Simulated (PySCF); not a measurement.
Isomers of C6H9N, one GFN2-xTB conformer each. Single-point energies are computed at PBE0/pcSseg-1 (PySCF, gas phase, no added dispersion term), electronic only.

Question: Rank them by PBE0/pcSseg-1 energy, lowest first (kJ/mol).
A. `[CH2:1]=[CH:2][N:3]1[CH2:4][CH:5]=[CH:6][CH2:7]1` with C1–C2–N3–C4 -10°
B. `CC1=CC=CN1C`
C. `[NH2:1][C@@H:2]1[CH:3]=[CH:4][C@H:5]2[CH2:6][C@@H:7]12` with H–N1–C2–C3 179° and 60°
D. `[CH3:1]/[N:2]=[CH:3]/[C:4]1=[CH:5][CH2:6][CH2:7]1` with N2–C3–C4–C5 179°
E. `[CH2:1]=[CH:2][C@H:3]1[CH2:4][CH2:5][CH:6]=[N:7]1` with C1–C2–C3–C4 118°
F. `[H]/[N:7]=[CH:6]/[CH:5]=[CH:4]\[CH:3]=[CH:2]/[CH3:1]` with C2–C3–C4–C5 180°, C4–C5–C6–N7 180°
G. `[CH:1]1=[N:2][C@@H:3]1[CH:4]1[CH2:5][CH2:6][CH2:7]1` with N2–C3–C4–C5 93°, C1–N2–C3–C4 109°, C3–C4–C5–C6 128°, C4–C5–C6–C7 -9°, C5–C6–C7–C4 9°
H. `[H]/[N:7]=[CH:6]/[CH2:5][C:3]([CH:2]=[CH2:1])=[CH2:4]` with C1–C2–C3–C4 175°, C2–C3–C5–C6 75°, C3–C5–C6–N7 -124°

Answer: B (0.0), E (102.2), C (118.9), A (122.1), F (134.9), H (158.8), D (175.8), G (265.1).

As drawn, the lowest has an aromatic ring, which the highest lacks; the highest has a three-membered ring, a four-membered ring and a C=N bond, which the lowest lacks. Neighbours about 10 kJ/mol apart or less (N[C@@H]1C=C[C@H]2C[C@@H]12 and C=CN1CC=CC1) can change places with a better method, another conformer or zero-point energy. GFN2-xTB itself gives, in the same order: 0.0, 132.0, 153.5, 134.2, 236.3, 255.3, 197.2, 267.2. Both levels put the same isomer lowest; measured from each level's own lowest isomer, the values differ by up to 101.4 kJ/mol ([H]/N=C/C=C\C=C/C: 236.3 against 134.9).

Which frontier levels, dipoles and rotational constants go with these structures?

| SMILES | HOMO (eV, PBE0/pcSseg-1) | LUMO (eV) | dipole (D) | A, B, C (MHz) |
| --- | --- | --- | --- | --- |
| Cc1cccn1C | -5.71 | 1.31 | 2.38 | 3968, 3213, 1816 |
| C=C[C@H]1CCC=N1 | -7.28 | -0.11 | 2.20 | 6322, 1921, 1644 |
| N[C@@H]1C=C[C@H]2C[C@@H]12 | -6.76 | 0.35 | 1.54 | 4818, 2722, 2083 |
| C=CN1CC=CC1 | -5.42 | 0.30 | 1.87 | 6782, 2046, 1609 |
| [H]/N=C/C=C\C=C/C | -6.56 | -1.57 | 2.82 | 12115, 1013, 940.4 |
| [H]/N=C/CC(=C)C=C | -6.83 | -0.94 | 1.72 | 3663, 2218, 1507 |
| C/N=C/C1=CCC1 | -6.88 | -1.01 | 1.16 | 9916, 1351, 1216 |
| C1=N[C@@H]1C1CCC1 | -7.36 | -0.48 | 2.22 | 7683, 1694, 1498 |

Cost: 8 timed runs behind this (PBE0/pcSseg-1 NMR shielding; inputs of 16 atoms) needed 17 to 70 s of wall time each (median 28 s), on one thread of various Arm Neoverse and Intel Xeon processors (where recorded). Some hosts were shared, so the times are rough.
